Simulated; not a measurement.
Species: Md. Configuration: [Hg] 5f13 6p5 7s2 7p1 (not the ground configuration). Calculated with a radial shooting solver on a logarithmic mesh with Libxc functionals: scalar-relativistic Kohn-Sham, exchange-only LDA, spin-unpolarised, spherical densities, point nucleus.

Radial electron density D(r) = 4 pi r^2 rho(r):

```
   r/bohr * D(r) (the largest magnitude, 204, reaches the edge; | marks zero)
0.0006946 |      *
0.0009719 |         *
  0.00136 |             *
 0.001888 |                   *
 0.002642 |                          *
 0.003697 |                                 *
 0.005173 |                                      *
 0.007239 |                                        *
  0.01013 |                                     *
  0.01406 |                                  *
  0.01968 |                                      *
  0.02754 |                                                *
  0.03853 |                                                      *
  0.05392 |                                              *
  0.07546 |                                             *
   0.1047 |                                                     *
   0.1466 |                                        *
   0.2051 |                                    *
    0.287 |                                     *
   0.4016 |                  *
    0.562 |              *
   0.7865 |          *
    1.092 |     *
    1.528 |  *
    2.138 |*
    2.992 *
    4.186 *
    5.858 *
    8.132 *
    11.38 *
    15.92 *
```

D(r) has 5 maxima, at r = 0.00696, 0.0367, 0.105, 0.251, 0.562 bohr, and minima at 0.0148, 0.0648, 0.182, 0.519 bohr, inside which lie 1.81, 10.66, 30.34, 63.83 electrons.

The calculation behind this took 0.22 s of wall time on one thread (processor not recorded).
